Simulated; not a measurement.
Reactions of `CBC(C)Cl`.

Isolated molecules relaxed with PBE0-D4/def2-TZVP; ΔE leaves out vibrations. CCSD(T)/CBS adds triple-zeta CCSD(T) − MP2 to the extrapolated MP2 energy (def2 sets, frozen cores). This one scheme is used for every species. DFT in def2-TZVPP. For Se outer-core shells are correlated without core-valence functions, which leaves a few kJ/mol of doubt a bond. Scalar relativity is left out up to krypton. Each species was taken in one conformer, which may not be the lowest. Close contacts that the SMILES don't draw, and that count in the energies: Cl···B 2.30 Å in `CBC(C)Cl`; Cl···B 2.13 Å in `BC(C)Cl`.

```
                                               reaction  CCSD(T)/CBS(def2) (kJ/mol)
                `CBC(C)Cl` + `BNC` → `BN(C)BC` + `CCCl`                         -87
               `CBC(C)Cl` + H₂Se → `C[SeH]` + `BC(C)Cl`                          52
          `CBC(C)Cl` + `C[SiH3]` → `CB[SiH2]C` + `CCCl`                           ?
                     `CBC(C)Cl` + H–F → `CBC(C)F` + HCl                           ?
`CBC(C)Cl` + `C=CS[SiH2]C` → `CBS[SiH2]C` + `C=CC(C)Cl`                        -105
                 `CBC(C)Cl` + CH₃OH → `COC(C)Cl` + `BC`                          55
        `CBC(C)Cl` + `CC[SiH3]` → `CB[SiH2]CC` + `CCCl`                          33
      `CBC(C)Cl` + `CNC=[Se]` → `CBNC=[Se]` + `CC(C)Cl`                        -138
          `CBC(C)Cl` + `OC=[Se]` → `CBOC=[Se]` + `CCCl`                           ?
      `CBC(C)Cl` + `COC(C)=O` → `CBOC(C)=O` + `CC(C)Cl`                        -160
```

(1) Fill in the missing values. (An estimate is asked.)

Largest T1 diagnostic: 0.017, for `CBNC=[Se]`.

Results:

(1) The calculation gave: `CBC(C)Cl` + `C[SiH3]` → `CB[SiH2]C` + `CCCl`: +33.8 kJ/mol; `CBC(C)Cl` + H–F → `CBC(C)F` + HCl: +34.8 kJ/mol; `CBC(C)Cl` + `OC=[Se]` → `CBOC=[Se]` + `CCCl`: -117.9 kJ/mol.

Wall-clock times of runs on species here (2 to 16 atoms): PBE0-D4/def2-TZVPP single point (27 runs), 0.15 to 6 s each; PBE0-D4/def2-TZVP relaxation (27 runs), 0.65 to 75 s each; PBE0-D4/def2-TZVP vibrational analysis (20 runs), 1.2 s to 7.5 min each; CCSD(T)/def2-TZVPP single point (27 runs), 0.25 s to 12 min each. They ran on 2 to 4 threads of various AMD EPYC, Arm Neoverse and Intel Xeon processors (where recorded). Some hosts were shared, so the times are rough. The program was a development build.
